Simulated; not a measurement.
`CC(C)(C)[O][Ge][Cl]` and `CSC(C)(C)C` differ in one atom or group.

PBE0-D4/def2-TZVP geometries, multiplicity 1. Each molecule was computed in one conformer, which needn't be the lowest.

Scalar relativity is left out up to krypton.

```csv
property,`CC(C)(C)[O][Ge][Cl]`
HOMO energy (B3LYP/def2-TZVPP) / eV,-7.55
HOMO–LUMO gap (ωB97M-V/def2-TZVPP) / eV,9.68
size of the dipole moment (B3LYP/def2-TZVPP) / D,1.66
size of the dipole moment (ωB97M-V/def2-TZVPP) / D,1.65
LUMO energy (ωB97M-V/def2-TZVPP) / eV,-0.20
HOMO energy (ωB97M-V/def2-TZVPP) / eV,-9.88
```

(1) What does the change do to each property? (Estimate.)

## Answers

(1) Computed: 
| property | `CSC(C)(C)C` | shift |
| --- | --- | --- |
| HOMO energy (B3LYP/def2-TZVPP) / eV | -5.97 | 1.58 |
| HOMO–LUMO gap (ωB97M-V/def2-TZVPP) / eV | 10.92 | 1.24 |
| size of the dipole moment (B3LYP/def2-TZVPP) / D | 1.51 | -0.15 |
| size of the dipole moment (ωB97M-V/def2-TZVPP) / D | 1.51 | -0.14 |
| LUMO energy (ωB97M-V/def2-TZVPP) / eV | 2.49 | 2.69 |
| HOMO energy (ωB97M-V/def2-TZVPP) / eV | -8.43 | 1.45 |

With PBE0 the HOMO rises by 1.55 eV and the LUMO rises by 3.17 eV, so the gap widens by about 1.62 eV. PBE moves the HOMO by 1.61 eV and ωB97M-V by 1.45 eV. Dipoles are sizes alone; their direction can turn.

B3LYP here is the variant with VWN-RPA as its local correlation; programs differ in this.

Positive LUMOs are unbound, so they and the gaps depend on the basis.

Wall times of runs on species here (16 to 18 atoms): PBE0-D4/def2-TZVPP single point (2 runs), 3.5 to 6.5 s each on one NVIDIA H100 GPU, with 2 to 4 threads; PBE0-D4/def2-TZVP vibrational analysis, 2.3 min on one NVIDIA H100 GPU, with 4 threads. The processor was AMD EPYC 7R13. The hosts and some GPUs were shared, so the times are rough. The program was a development build.
